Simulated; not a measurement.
Species: Cf37+. Configuration: [Kr] 4d10 4f14 5s1. Method: scalar-relativistic Kohn-Sham, XLYP, spin-polarised, spherical densities, finite nucleus; open shells are filled with parallel spins first (spin-orbit coupling, left out, can overturn this in heavy ions); Fermi nuclear charge, rms radius 5.84 fm (estimated from 0.836 A^(1/3) + 0.57 fm); computed with a radial shooting solver on a logarithmic mesh with Libxc functionals.

Unscreened Slater integrals over Kohn-Sham orbitals (hartree). They are taken over the spin-up orbitals.

integral,value
"F0(5s,5s)",1.6611
"F0(5s,4f)",1.9859
"G3(5s,4f)",0.23075
"F0(5s,4d)",1.9689
"G2(5s,4d)",0.24442
"F0(5s,4p)",1.9790
"G1(5s,4p)",0.20274
"F0(4f,4f)",2.9936
"F2(4f,4f)",1.5737
"F4(4f,4f)",1.0238
"F6(4f,4f)",0.74793
"F0(4f,4d)",2.8867
"F2(4f,4d)",1.4401
"F4(4f,4d)",0.93508
"G1(4f,4d)",1.5299
"G3(4f,4d)",1.0364
"G5(4f,4d)",0.75565
"F0(4f,4p)",2.9221
"F2(4f,4p)",1.4797
"G2(4f,4p)",1.2144
"G4(4f,4p)",0.87856
"F0(4d,4d)",2.8336
"F2(4d,4d)",1.4460
"F4(4d,4d)",0.97982
"F0(4d,4p)",2.8634
"F2(4d,4p)",1.4699
"G1(4d,4p)",1.8466
"G3(4d,4p)",1.1737
"F0(4p,4p)",2.9006
"F2(4p,4p)",1.5120

The calculation behind this needed 0.4 s on one thread (processor not recorded).
